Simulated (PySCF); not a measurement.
# Telling isomers of C$_{10}$H$_{9}$F apart by NMR

[PySCF 2.14: coordinates at the GFN2-xTB level; NMR shieldings at PBE0/pcSseg-1/GIAO; rapidly exchanging positions averaged; gas phase; a single conformation; no relativistic terms]

Scale: ¹H and ¹³C against TMS (reference shieldings calculated alike). Splittings of carbon signals by F and P are missing where no couplings were computed. Where no couplings were computed, multiplicities follow the n + 1 count of equivalent neighbours, and m marks all less simple cases (inequivalent or close neighbours, rings, F or P nearby). Shifts are as computed. Against solution values, carbons near 30 ppm lie about +3 ppm off and those near 130 ppm about +5 ppm. Of 1211 compounds with measured shifts, 218 miss one by over three times the rms of a fit or turn the order of signals round; such compounds aren't used in these exercises.

(1) Tabulate the signals of `F[C@H]1C=Cc2ccccc2C1`, `C#CC(=C)C/C(C#CC)=C/F`, `CC#Cc1cccc(C)c1F`, `Cc1ccc2c(c1)C(F)=CC2`, `FC1=Cc2ccccc2CC1` and their relative energies.

(2) What is the quickest way to tell C#CC(=C)C/C(C#CC)=C/F from Cc1ccc2c(c1)C(F)=CC2?

(3) What is the quickest way to tell CC#Cc1cccc(C)c1F from FC1=Cc2ccccc2CC1?

(4) What is the quickest way to tell F[C@H]1C=Cc2ccccc2C1 from C#CC(=C)C/C(C#CC)=C/F?

Results:

(1) 
```json
{"SMILES": "F[C@H]1C=Cc2ccccc2C1", "carbon types": "2×C 7×CH 1×CH2", "δC": "141.7, 139.3, 136.7, 134.8, 134.2, 133.3, 132.3, 130.1, 85.5, 38.7", "δH": "7.59 (m, 1H), 7.57 (m, 1H), 7.57 (m, 1H), 7.48 (m, 1H), 7.13 (m, 1H), 6.45 (m, 1H), 5.27 (m, 1H), 3.40 (m, 1H), 2.96 (m, 1H)", "E rel. (kcal/mol)": "2.7"}
{"SMILES": "C#CC(=C)C/C(C#CC)=C/F", "carbon types": "5×C 2×CH 2×CH2 1×CH3", "δC": "165.7, 135.6, 133.1, 110.1, 104.3, 88.1, 87.9, 79.3, 44.3, 5.9", "δH": "7.15 (m, 1H), 5.88 (m, 1H), 5.80 (m, 1H), 2.63 (s, 2H), 2.60 (s, 1H), 2.24 (s, 3H)", "E rel. (kcal/mol)": "116.0"}
{"SMILES": "CC#Cc1cccc(C)c1F", "carbon types": "5×C 3×CH 2×CH3", "δC": "172.7, 138.4, 135.3, 131.3, 128.6, 117.2, 101.9, 80.9, 17.9, 6.0", "δH": "7.55 (m, 1H), 7.35 (m, 1H), 7.23 (m, 1H), 2.46 (s, 3H), 2.32 (s, 3H)", "E rel. (kcal/mol)": "34.4"}
{"SMILES": "Cc1ccc2c(c1)C(F)=CC2", "carbon types": "4×C 4×CH 1×CH2 1×CH3", "δC": "172.2, 145.5, 142.8, 141.9, 131.9, 129.8, 124.0, 114.2, 35.7, 24.3", "δH": "7.63 (d, 1H), 7.63 (m, 1H), 7.40 (d, 1H), 5.96 (m, 1H), 3.39 (m, 2H), 2.59 (s, 3H)", "E rel. (kcal/mol)": "3.7"}
{"SMILES": "FC1=Cc2ccccc2CC1", "carbon types": "3×C 5×CH 2×CH2", "δC": "175.3, 138.5, 136.9, 132.9, 132.7, 131.9, 131.5, 112.3, 33.3, 29.2", "δH": "7.48 (m, 1H), 7.38 (m, 1H), 7.37 (m, 1H), 7.25 (d, 1H), 6.36 (m, 1H), 2.98 (m, 2H), 2.60 (m, 2H)", "E rel. (kcal/mol)": "0.0"}
```

Energies are electronic energies at PBE0/pcSseg-1 on these geometries, without zero-point or thermal terms, each for the one conformer computed, which needn't be the lowest.

(2) Both give the same number of carbon signals, but DEPT or the intensities differ. The first has a terminal =CH2 carbon at 133.1 ppm, the second a fully substituted alkene carbon (C) at 172.2 ppm. Their most deshielded carbons lie at 165.7 and 172.2 ppm. In the proton spectra the most deshielded non-exchanging signals are 7.15 (m, 1H) and 7.63 (d, 1H).

(3) Both give the same number of carbon signals, but DEPT or the intensities differ. The first has a methyl carbon on an aromatic ring (CH3) at 17.9 ppm, the second an sp3 CH2 on an aromatic ring at 33.3 ppm. Their most deshielded carbons lie at 172.7 and 175.3 ppm.

(4) Both give the same number of carbon signals, but DEPT or the intensities differ. The first has an alkene CH at 130.1 ppm, the second a terminal =CH2 carbon at 133.1 ppm. Their most deshielded carbons lie at 141.7 and 165.7 ppm. In the proton spectra the most deshielded non-exchanging signals are 7.59 (m, 1H) and 7.15 (m, 1H).

Cost: 5 timed runs behind this (PBE0/pcSseg-1 NMR shielding; inputs of 20 atoms) needed 35 to 69 s of wall time each (median 49 s), on one thread of various Arm Neoverse and Intel Xeon processors (where recorded). Some hosts were shared with other jobs, which can slow a run.
